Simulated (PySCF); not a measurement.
**CH4N, SMILES `C[NH+]` (charge 1, multiplicity 3)**

Calculation: B3LYP-D3(BJ)/def2-TZVP (PySCF).

| Item | Result |
|---|---|
| highest occupied spin orbital | -16.44 eV |
| total energy | -94.8785 Ha |
| cost | about 26 core-seconds (a rough figure) |

Bonds (Å): C1–N2 1.362, C1–H3 1.109, C1–H4 1.105, C1–H5 1.109, N2–H6 1.027. Angles (°): N2–C1–H3 109.7, N2–C1–H4 110.2, N2–C1–H5 109.7, H3–C1–H4 108.5, H3–C1–H5 110.2, H4–C1–H5 108.5, C1–N2–H6 148.3.
Charge +1, spin multiplicity 3.
